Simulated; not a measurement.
Ideal-gas functions of H4Se2Si (`[SeH][SiH2][SeH]`) at 600 K and 1 bar, from a frequency run at PBE0-D4/def2-TZVP.

Molar mass 190.04 g/mol, point group C2 (symmetry number 2), electronic degeneracy 1, moments of inertia 51.05, 586.973, 626.262 u Å². Harmonic wavenumbers (cm⁻¹, unscaled): 98, 189, 204, 351, 441, 447, 578, 668, 766, 832, 923, 2231, 2245, 2444, 2444.

Use S(trans) = R[1.5 ln M + 2.5 ln T − 1.1517]; rotational temperatures θ = 24.2544 K / I; S(rot) = R[ln(√π/σ · √(T³/θAθBθC)) + 1.5]; for each mode x = 1.438777 ν̃/T, S = R[x/(eˣ − 1) − ln(1 − e⁻ˣ)] and H = RT x/(eˣ − 1); 1 cm⁻¹ = 0.0119627 kJ/mol; R = 8.31446 J/(mol·K).

**Question.** By hand: the entropy, in J/(mol·K).

**Answer.** Translation 188.8. Rotation: θ = 0.4751, 0.0413, 0.0387 K, giving 121.1. Vibration, mode by mode: 20.37, 14.97, 14.34, 9.99, 8.23, 8.12, 6.24, 5.23, 4.34, 3.83, 3.22, 0.25, 0.24, 0.16, 0.16, in all 99.7. Electronic 0.0. Sum 409.6 J/(mol·K).

**Question.** By hand: H − E and G − E in kJ/mol, counted from the electronic energy.

**Answer.** Zero-point energy ½ × 14861 × 0.0119627 = 88.9; thermal vibration 30.4; translation, rotation and pV give 4 RT = 20.0. H − E = 139.3 kJ/mol, and G − E = 139.3 − 600 × 409.6/1000 = -106.5 kJ/mol.

Vibration gives 24 % of the entropy, 20.4 J/(mol·K) of it from the mode under 150 cm⁻¹: soft modes count most, and the harmonic formula is weakest for them. The sum counts one conformer and one mirror image; others add a mixing term.

Wall-clock times of runs on this molecule (7 atoms): PBE0-D4/def2-TZVP relaxation, 13 s; PBE0-D4/def2-TZVP vibrational analysis, 67 s. They ran on 4 threads of Arm Neoverse V2. The hosts were shared, so the times are rough. The program was a development build.
